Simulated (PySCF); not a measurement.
Compound: C3H7NSi2.
Numbering: `[N:1]#[C:2]/[C:3]([SiH3:4])=[CH:5]/[SiH3:6]` (hydrogens: H7, H8, H9 on Si4; H10 on C5; H11, H12, H13 on Si6)

The same species was optimised twice, with GFN2-xTB and with PBE0-D3(BJ)/def2-SVP (PySCF), and the same property calculations (PySCF, gas phase) were run on both structures.

| coordinate | GFN2-xTB | PBE0-D3(BJ)/def2-SVP | change |
| --- | --- | --- | --- |
| C2–C3 (Å) | 1.408 | 1.431 | +0.023 |
| N1≡C2 (Å) | 1.149 | 1.161 | +0.012 |
| C3=C5 (Å) | 1.342 | 1.354 | +0.012 |
| C3–Si4 (Å) | 1.900 | 1.905 | +0.005 |
| C5–Si6 (Å) | 1.883 | 1.882 | -0.001 |
| Si4–C3–C5 (°) | 126.4 | 124.5 | -1.9 |
| C2–C3–Si4 (°) | 114.7 | 115.9 | +1.2 |
| N1–C2–C3 (°) | 178.9 | 177.8 | -1.1 |
| C2–C3–C5 (°) | 118.9 | 119.7 | +0.8 |
| C3–C5–Si6 (°) | 126.6 | 126.1 | -0.5 |

Rotational constants: A = 3257, B = 1415, C = 1010 MHz (GFN2-xTB) against A = 3265, B = 1395, C = 1001 MHz (PBE0-D3(BJ)/def2-SVP).

On the GFN2-xTB structure: HOMO (eV) -8.26 [PBE0/pcSseg-1]; LUMO (eV) -2.23 [PBE0/pcSseg-1]; dipole (D) 3.94 [PBE0/pcSseg-1]; GIAO shielding of N1 (ppm) -54.3 [PBE0/pcSseg-1]; GIAO shielding of C2 (ppm) 61.6 [PBE0/pcSseg-1]; GIAO shielding of C3 (ppm) 53.0 [PBE0/pcSseg-1]; GIAO shielding of Si4 (ppm) 423.5 [PBE0/pcSseg-1]; GIAO shielding of C5 (ppm) 15.8 [PBE0/pcSseg-1]; GIAO shielding of Si6 (ppm) 432.7 [PBE0/pcSseg-1].

Q: What do these properties become on the PBE0-D3(BJ)/def2-SVP structure?

A: 
| property | level | on GFN2-xTB | on PBE0-D3(BJ)/def2-SVP | change |
| --- | --- | --- | --- | --- |
| HOMO (eV) | PBE0/pcSseg-1 | -8.26 | -8.31 | -0.05 |
| LUMO (eV) | PBE0/pcSseg-1 | -2.23 | -2.35 | -0.12 |
| dipole (D) | PBE0/pcSseg-1 | 3.94 | 3.84 | -0.10 |
| energy, GFN2-xTB geometry as zero (kcal/mol) | PBE0/pcSseg-1 | 0.0 | -1.4 | -1.4 |
| GIAO shielding of N1 (ppm) | PBE0/pcSseg-1 | -54.3 | -60.8 | -6.5 |
| GIAO shielding of C2 (ppm) | PBE0/pcSseg-1 | 61.6 | 60.1 | -1.5 |
| GIAO shielding of C3 (ppm) | PBE0/pcSseg-1 | 53.0 | 49.2 | -3.8 |
| GIAO shielding of Si4 (ppm) | PBE0/pcSseg-1 | 423.5 | 420.2 | -3.3 |
| GIAO shielding of C5 (ppm) | PBE0/pcSseg-1 | 15.8 | 14.4 | -1.4 |
| GIAO shielding of Si6 (ppm) | PBE0/pcSseg-1 | 432.7 | 428.7 | -4.0 |

The heavy atoms differ by 0.031 Å rms after alignment. Among bonds between heavy atoms C2–C3 changes most (+0.023 Å). Changes are differences of the printed values. Neither structure is proved a minimum here.

Wall time of the runs with 13 atoms in the input: PBE0/pcSseg-1 NMR shielding (2 runs), 12 to 14 s each; PBE0-D3(BJ)/def2-SVP geometry optimisation, 39 s. They ran on one thread of Arm Neoverse V2. The times give a sense of scale, and aren't a controlled comparison. The hosts were shared with other jobs.
